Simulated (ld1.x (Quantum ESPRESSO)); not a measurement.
# Po TM: all-electron and pseudo phase curves

Po (Z = 84), norm-conserving Troullier–Martins (Kleinman–Bylander form), made with ld1.x (Quantum ESPRESSO) 7.5 (revPBE, fully relativistic). Core [Xe] 4f14 5d10, reference 6s2 6p2 (charge +2). Waves: 6s (bound): rc 1.40 bohr; 6p (bound): rc 2.35 bohr; 6d channel at -0.05 Ry: rc 1.80 bohr. Local part: all-electron potential smoothed inside 1.25 bohr (lloc = -1). Core correction: Bessel-smoothed model core inside 0.85 bohr.

Open shells are filled in proportion to 2j + 1 (rel_dist='average').

The phase is arctan(r·u′/u) with u = r·R(r), unwrapped; energies in Ry, scanned from -4 to 5 Ry. A pole is an energy at which the radial function vanishes at the test radius. The pseudo phase is shifted by a multiple of π to meet the all-electron one at the reference energy, and phase errors are pseudo minus all-electron; the curves can meet again beyond the range given. Levels narrower than the energy grid can be missing from the lists of poles.

Q: For each channel, where are the poles, and over which energies does the pseudopotential scatter like the atom?

A:

| channel | radius (bohr) | reference energy (Ry) | poles, all-electron | poles, pseudo | unbroken range about the reference energy with phases within 0.05 rad | phase error 1 Ry above the reference energy (rad) |
| --- | --- | --- | --- | --- | --- | --- |
| s | 2.56 | -2.48 | -1.44 | -1.46, 3.21 | below 0.5 | -0.003 |
| p1/2 | 2.56 | -1.72 | -0.14 | -0.17 | below 2.0 | -0.002 |
| p3/2 | 2.56 | -1.48 | 0.65 | 0.51 | below 1.8 | -0.006 |
| d3/2 | 2.56 | -0.05 | -3.84, 3.21 | -1.03, 4.10 | -0.5 to 3.5 | +0.044 |
| d5/2 | 2.56 | -0.05 | -3.57, 3.43 | -1.17, 4.30 | -0.6 to 0.8 | +0.051 |

Note: ghost states, extra bound levels that the all-electron valence spectrum of the same l lacks: d3/2 at -1656.5 eV, d5/2 at -409.4 eV, s at -194.6 eV, p3/2 at -135.0 eV, p1/2 at -113.4 eV and 2 more. A true bound ghost makes a file unfit for plane-wave use.

Phases in the p1/2 channel:

| E (Ry) | all-electron | pseudo |
| --- | --- | --- |
| -4.00 | 1.260 | 1.259 |
| -3.76 | 1.233 | 1.232 |
| -3.52 | 1.199 | 1.198 |
| -3.28 | 1.153 | 1.151 |
| -3.04 | 1.087 | 1.086 |
| -2.80 | 0.989 | 0.987 |
| -2.56 | 0.826 | 0.824 |
| -2.32 | 0.527 | 0.524 |
| -2.08 | -0.011 | -0.013 |
| -1.84 | -0.633 | -0.633 |
| -1.60 | -1.024 | -1.024 |
| -1.36 | -1.234 | -1.234 |
| -1.12 | -1.356 | -1.357 |
| -0.88 | -1.435 | -1.437 |
| -0.64 | -1.491 | -1.494 |
| -0.40 | -1.533 | -1.537 |
| -0.16 | -1.568 | -1.572 |
| 0.08 | -1.596 | -1.602 |
| 0.32 | -1.622 | -1.629 |
| 0.56 | -1.645 | -1.654 |
| 0.80 | -1.668 | -1.679 |
| 1.04 | -1.690 | -1.704 |
| 1.28 | -1.712 | -1.732 |
| 1.52 | -1.737 | -1.762 |
| 1.76 | -1.763 | -1.798 |
| 2.00 | -1.793 | -1.842 |
| 2.24 | -1.829 | -1.900 |
| 2.48 | -1.873 | -1.982 |
| 2.72 | -1.929 | -2.107 |
| 2.96 | -2.006 | -2.320 |
| 3.20 | -2.115 | -2.712 |
| 3.44 | -2.283 | -3.321 |
| 3.68 | -2.555 | -3.851 |
| 3.92 | -2.981 | -4.151 |
| 4.16 | -3.480 | -4.316 |
| 4.40 | -3.866 | -4.418 |
| 4.64 | -4.107 | -4.486 |
| 4.88 | -4.256 | -4.535 |

The phases are scanned on a grid, which can step over a narrow ghost, so a range of agreement may be shorter than given.

Cost: the calculation behind this took 2.1 s (wall time) on one thread (processor not recorded).
